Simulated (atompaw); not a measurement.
## Scattering properties, PAW (atompaw) potential for Au

* Element: Au
* Generator: atompaw 4.2.0.5
* Type: PAW
* Functional: PBE
* Relativity: scalar-relativistic
* Frozen core: [Kr] 4d10 4f14 5s2
* Valence charge: 17
* Reference configuration: 5p6 5d10 6s1 6p0
* Partial waves: 6s (bound): rc 2.35 bohr; 6s channel at -0.31 Ry: rc 2.35 bohr; 5p (bound): rc 1.85 bohr; 6p (bound, empty): rc 2.10 bohr; 5d (bound): rc 2.35 bohr; 5d channel at 0.25 Ry: rc 2.35 bohr
* Local potential: bessel scheme, radius 1.95 bohr
* Core correction: smooth core density matched at 1.80 bohr
* Augmentation charge: besselshape compensation charge, radius 1.95 bohr; PAW radius 2.35 bohr; waves and projectors: custom polynom vanderbiltortho

The phase is arctan(r·u′/u) with u = r·R(r), unwrapped; energies in Ry, scanned from -6 to 5 Ry. A pole is an energy at which the radial function vanishes at the test radius. The pseudo phase is shifted by a multiple of π to meet the all-electron one at the reference energy, and phase errors are pseudo minus all-electron; the curves can meet again beyond the range given. Levels narrower than the energy grid can be missing from the lists of poles. n/a: not evaluated, since a narrow level or a reset projector energy made the automatic matching unsafe.

```tsv
channel	radius (bohr)	reference energy (Ry)	poles, all-electron	poles, pseudo	unbroken range about the reference energy with phases within 0.05 rad	phase error 1 Ry above the reference energy (rad)
s	2.36	-0.42	2.54	2.60	n/a	n/a
p	2.36	-0.06	-4.32, 4.62	-4.32, 4.74	the whole range	+0.003
d	2.36	-0.51	0.04	0.04	below 3.2	+0.000
```

Phases in the p channel:

| E (Ry) | all-electron | pseudo |
| --- | --- | --- |
| -6.00 | 1.376 | 1.376 |
| -5.52 | 1.359 | 1.359 |
| -5.04 | 1.327 | 1.327 |
| -4.56 | 1.079 | 1.079 |
| -4.08 | -1.708 | -1.708 |
| -3.60 | -1.766 | -1.766 |
| -3.12 | -1.796 | -1.795 |
| -2.64 | -1.823 | -1.823 |
| -2.16 | -1.855 | -1.854 |
| -1.68 | -1.894 | -1.894 |
| -1.20 | -1.949 | -1.949 |
| -0.72 | -2.030 | -2.030 |
| -0.24 | -2.167 | -2.167 |
| 0.24 | -2.434 | -2.434 |
| 0.72 | -3.001 | -2.999 |
| 1.20 | -3.759 | -3.754 |
| 1.68 | -4.196 | -4.192 |
| 2.16 | -4.404 | -4.399 |
| 2.64 | -4.517 | -4.513 |
| 3.12 | -4.589 | -4.584 |
| 3.60 | -4.639 | -4.634 |
| 4.08 | -4.677 | -4.672 |
| 4.56 | -4.709 | -4.702 |

The atompaw run behind this took 17 s of wall time on one thread (processor not recorded).
